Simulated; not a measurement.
Reaction (cleavage of the Si–B bond): `OBB[SiH3]` + `N=C(O)F` → `N=C(F)O[SiH3]` + `BBO`

Isolated molecules relaxed with PBE0-D4/def2-TZVP; ΔE leaves out vibrations. CCSD(T)/CBS adds triple-zeta CCSD(T) − MP2 to the extrapolated MP2 energy (def2 sets, frozen cores). Functionals use def2-TZVPP. Each species was taken in one conformer, which may not be the lowest.

CCSD(T)/CBS gives -72.7 kJ/mol.

(1) Another level gave -71.1 kJ/mol. Which?
A. PBE-QIDH/def2-TZVPP
B. MP2/def2-TZVPP
C. r2SCAN/def2-TZVPP
D. CCSD(T)/def2-TZVPP

Largest T1 diagnostic among the species: 0.014.

Results:

(1) D. CCSD(T)/def2-TZVPP -71.1, PBE-QIDH -66.1, r2SCAN -61.4, MP2/def2-TZVPP -78.7 kJ/mol.

At CCSD(T), def2-SVP lies +19.1 kJ/mol from the extrapolated value and def2-TZVPP +1.6 kJ/mol. From PBE to PBE0 (25 % exact exchange), in def2-TZVPP and without D4, ΔE moves by −7.2 kJ/mol. Leaving LDA and LC-ωPBE aside and taking each functional with its dispersion term where it has one, the values, not all of them listed here, spread over 32.8 kJ/mol, from BHLYP-D4 to PBE-D4.

CCSD(T)/CBS has its own doubt, a few kJ/mol and more with outer-core shells, so smaller differences from it don't rank the levels.

Wall-clock times of runs on species here (6 to 10 atoms): PBE-D4/def2-TZVPP single point (4 runs), 1.2 to 6 s each; PBE0-D4/def2-TZVP vibrational analysis (4 runs), 35 s to 3.4 min each. They ran on 2 threads of various Arm Neoverse and Intel Xeon processors. The hosts were shared with other jobs. The program was a development build.
